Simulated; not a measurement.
# Strength of the Si–C bond: C2H5ClSi2 → SiH2(CC)Cl + SiH3

Species: C2H5ClSi2 `[SiH3]C#C[SiH2]Cl`, singlet; SiH2(CC)Cl, doublet; SiH3 (silyl radical) `[SiH3]`, doublet. 

Shapes, held fixed at every level: PBE0-D4/def2-TZVP. Programs: an electronic-structure code. Electronic energies: no zero-point or thermal term.

```tsv
level	kind	ΔE (kJ/mol)	core time (sum over the molecules)
HF/def2-SVP	Hartree–Fock	+406.8	–
r2SCAN-D4/def2-TZVPP	meta-GGA	+517.3	43 s
B3LYP-D4/def2-TZVPP	global hybrid	+535.6	42 s
PBE0-D4/def2-TZVPP	global hybrid	+533.0	33 s
r2SCAN0-D4/def2-TZVPP	global hybrid	+517.0	53 s
wB97X-V/def2-TZVPP	range-separated hybrid	+552.8	1.7 min
B2PLYP/def2-TZVPP	double hybrid	+538.7	62 s
```

B2PLYP/def2-TZVPP gives ΔE = +538.7 kJ/mol; the levels span +406.8 to +552.8. The median of the levels is +533.0. Hartree–Fock misses the correlation of the pair that is broken and comes out low. No measured value is set beside it here. Spin contamination: SiH2(CC)Cl (⟨S²⟩ up to 1.17). Open shells run unrestricted unless RO is named. Core time is wall time times threads, on shared x86 and Arm servers, and rough.

Time and hardware: 23 timed runs behind this (inputs of 4 to 10 atoms) took 0.41 to 99 s of wall time each (median 9.5 s), on 2 threads of AMD EPYC 7R13 (where recorded). Some hosts were shared, so the times are rough. The program was a development build.
